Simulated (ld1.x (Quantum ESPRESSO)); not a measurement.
The numbers below are computed, except where a source is named.
Hardness and transferability of assorted potentials

Generated with ld1.x 7.5 (TM, RRKJ, ultrasoft, PAW), atompaw 4.2 or ONCVPSP 4.0.1. The cutoff is in Ry: for ld1.x and atompaw files where the sum of valence levels is converged to 10 mRy in a Bessel basis, for ONCV files where the hardest occupied wave has 1 mHa per electron of residual kinetic energy. The error is the largest all-electron minus pseudo excitation energy over each file’s own four to seven test configurations (ionisations up to +4, promotions, holes and added fractions of an electron), all of which were solved. The labels leave out finer settings (local radius, basis sizes, second energies), which also bear on the numbers. Spin-polarised tests are not counted. The rows are a selection from randomly drawn settings: files with unsolved tests, undetermined cutoffs or missed reference levels are left out.

A true bound ghost makes a file unfit for plane-wave use even where its test errors are small: the radial tests pick states by their node count and pass the ghost by.

| element | potential | cutoff (Ry) | largest error (meV) | bound ghosts |
| --- | --- | --- | --- | --- |
| O | TM, LDA (PZ), non-relativistic, rc 0.80/1.45/1.40 (spd), local s, core correction yes, reference 2s2 2p3 | 90 | +1596 | none |
| F | PAW, PW91, non-relativistic, rc 1.00/1.40 (sp), local smoothed, core correction yes, reference 2s1.75 2p5.25 | 40 | -19 | none |
| Al | PAW, BLYP, non-relativistic, rc 2.30/1.90 (sp), local smoothed, core correction yes, reference 3s1 3p0 | 6 | -18 | none |
| Zn | TM, PBEsol, scalar-relativistic, rc 2.00/0.65/0.90 (spd), local smoothed, core correction yes, reference 3p6 3d10 4s2 4p0 | 260 | -72 | s |
| Pd | TM semilocal, PBE, scalar-relativistic, rc 0.85/1.75/1.75 (spd), local s, core correction yes, reference 4s2 4p6 4d9 5s0 5p0 | 140 | +129 | none |
| In | TM, PBE, scalar-relativistic, rc 1.95/2.05/1.95 (spd), local s, core correction no, reference 5s2 5p0.5 | 18 | +163 | d |
| Fm | PAW, BP86, scalar-relativistic, rc 2.15/2.25/4.40/1.00 (spdf), local smoothed, core correction yes, reference 5f12 6s2 6p6 6d0 7s0.5 7p0 | 200 | -48 | none |

Fill in the row for Pt: TM semilocal, PBEsol, scalar-relativistic, rc 1.00/1.10/2.25 (spd), local p, core correction yes, reference 5s2 5p6 5d8 6s0 6p0.

cutoff 160 Ry, largest error +160 meV, bound ghosts: none.

Fill in the row for Cl: TM, PBE, scalar-relativistic, rc 1.30/1.00/1.35 (spd), local d, core correction yes, reference 3s2 3p5.

cutoff 120 Ry, largest error +304 meV, bound ghosts: none.

Timing: 9 timed runs behind this took 1 to 4.2 s of wall time each (median 2 s), on one thread (processor not recorded).
